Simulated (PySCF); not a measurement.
**Telling isomers of C₅H₉NO₃ apart by NMR**

- structure optimised with GFN2-xTB
- GIAO PBE0/pcSseg-1 shieldings
- code: PySCF 2.14
- single conformer, non-relativistic, in vacuum, one averaged value for each set of equivalent atoms

Chemical shifts δ = σref − σ; ¹H (σref 31.72) and ¹³C (σref 186.93) vs TMS, all at this level. Where no couplings were computed, multiplicities follow the n + 1 count of equivalent neighbours, and m marks all less simple cases (inequivalent or close neighbours, rings, F or P nearby). Acid and N–H amide carbonyl carbons lie up to 10 ppm further downfield in solution (hydrogen bonding). Shifts are as computed. Against solution values, carbons near 30 ppm lie about +3 ppm off and those near 130 ppm about +5 ppm. Of 1313 compounds with measured shifts, 239 miss one by over three times the rms of a fit or turn the order of signals round; such compounds aren't used in these exercises. Groups on amide-type nitrogens are kept apart (slow C–N rotation). OH and NH positions are gas-phase values without hydrogen bonding to other molecules.

(1) Tabulate the signals of `CN(C)C(=O)COC=O`, `NC(=O)C1OCCCO1` and their relative energies.

(2) What is the quickest way to tell CN(C)C(=O)COC=O from NC(=O)C1OCCCO1?

Answers

(1) 
```json
{"SMILES": "CN(C)C(=O)COC=O", "carbon types": "1×C 1×CH 1×CH2 2×CH3", "δC": "167.9, 166.5, 65.0, 36.0, 35.3", "δH": "8.23 (s, 1H), 4.73 (s, 2H), 3.17 (s, 3H), 2.95 (s, 3H)", "E rel. (kcal/mol)": "0.0"}
{"SMILES": "NC(=O)C1OCCCO1", "carbon types": "1×C 1×CH 3×CH2", "δC": "170.6, 98.1, 65.0, 29.8", "δH": "5.70 (br, 1H), 5.16 (s, 1H), 4.73 (br, 1H), 4.22 (m, 2H), 3.98 (m, 2H), 2.19 (m, 1H), 0.95 (m, 1H)", "E rel. (kcal/mol)": "2.6"}
```

Energies are electronic energies at PBE0/pcSseg-1 on these geometries, without zero-point or thermal terms, each for the one conformer computed, which needn't be the lowest.

(2) Count the carbon signals: 5 against 4. The first has an ester carbonyl carbon (CH) at 166.5 ppm, the second an sp3 carbon bearing two oxygens (CH) at 98.1 ppm. Their most deshielded carbons lie at 167.9 and 170.6 ppm. In the proton spectra the most deshielded non-exchanging signals are 8.23 (s, 1H) and 5.16 (s, 1H).

Run times: of two timed runs behind this (PBE0/pcSseg-1 NMR shielding; inputs of 18 atoms), the shorter needed 37 s of wall time and the longer 45 s, on one thread of Intel Xeon Platinum 8488C. The hosts were shared with other jobs.
